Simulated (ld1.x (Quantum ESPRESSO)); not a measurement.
Building the ultrasoft potential for krypton (Kr) (LDA (PZ), scalar-relativistic).

The input file (ld1.x (Quantum ESPRESSO) 7.5):

```
&input
   title='Kr', zed=36., rel=1, dft='PZ', iswitch=3,
   config='[Ar] 3d10 4s2 4p5',
   nld=3, rlderiv=1.50, eminld=-9.0, emaxld=5.0, deld=0.04
 /
 &inputp
   pseudotype=3, tm=.true., lloc=-1, rcloc=0.55,
   nlcc=.false.,
   which_augfun='PSQ', rmatch_augfun_nc=.true.,
   file_pseudopw='Kr.UPF', file_wfcaegen='ae.wfc', file_wfcncgen='nc.wfc', file_beta='beta', file_chi='chi', file_wfcusgen='us.wfc'
 /
6
4S  1  0   2.00   0.00  0.45  0.60  0.0
4S  1  0   0.00   0.05  0.45  0.60  0.0
4P  2  1   5.00   0.00  1.20  1.35  0.0
4P  2  1   0.00   2.00  1.20  1.35  0.0
3D  3  2  10.00   0.00  0.65  0.70  0.0
3D  3  2   0.00  -4.30  0.65  0.70  0.0
 &test
   configts(1)='3d10 4s2 4p5'
 /
```

Command:

```bash
ld1.x < Kr.in > Kr.out
```

The program printed (shortened: banner, matrices, multipoles, cross overlaps and the repeated all-electron block are left out):

```
[... start of the log left out ...]
     Etot =   -5572.620914 Ry,   -2786.310457 Ha,  -75819.370050 eV

     Ekin =    5698.294992 Ry,    2849.147496 Ha,   77529.252991 eV
     Encl =  -13418.736676 Ry,   -6709.368338 Ha, -182571.213306 eV
     Eh   =    2333.080495 Ry,    1166.540248 Ha,   31743.177250 eV
     Exc  =    -185.259726 Ry,     -92.629863 Ha,   -2520.586985 eV

     normalization and overlap integrals

     s(1S/1S) =  1.000000  <r> =   0.0415  <r2> =    0.0023  r(max) =   0.0271
     s(2S/2S) =  1.000000  <r> =   0.1838  <r2> =    0.0398  r(max) =   0.1540
     s(2P/2P) =  1.000000  <r> =   0.1602  <r2> =    0.0314  r(max) =   0.1229
     s(3S/3S) =  1.000000  <r> =   0.5314  <r2> =    0.3247  r(max) =   0.4684
     s(3P/3P) =  1.000000  <r> =   0.5413  <r2> =    0.3430  r(max) =   0.4625
     s(3D/3D) =  1.000000  <r> =   0.5558  <r2> =    0.3808  r(max) =   0.4082
     s(4S/4S) =  1.000000  <r> =   1.5343  <r2> =    2.6880  r(max) =   1.3218
     s(4P/4P) =  1.000000  <r> =   1.8266  <r2> =    3.8667  r(max) =   1.5166

     ------------------------ End of All-electron run ------------------------

     --------------------- Generating US pseudopotential ---------------------

      Generating local potential from pseudized AE potential:
      Matching radius rcloc =   0.5500

      Local pseudo, rcloc= 0.544 Estimated cut-off energy=    81.41 Ry
      Wfc-us  4S rcutus= 0.601  Estimated cut-off energy=   191.51 Ry
      Wfc-us  4S rcutus= 0.601  Estimated cut-off energy=   201.60 Ry
      l=   0 integral=    0.000005651 r(ikk)     0.681459172

 %%%%%%%%%%%%%%%%%%%%%%%%%%%%%%%%%%%%%%%%%%%%%%%%%%%%%%%%%%%%%%%%%%%%%%%%%%%%%%
     Error in routine compute_chi (1):
     chi too large beyond r_c
 %%%%%%%%%%%%%%%%%%%%%%%%%%%%%%%%%%%%%%%%%%%%%%%%%%%%%%%%%%%%%%%%%%%%%%%%%%%%%%

     stopping ...
```

The run stopped because the function χ = (ε − T − V_loc)φ does not vanish beyond the cutoff radius.

The run took about 0.09 s on one core of a shared server CPU.
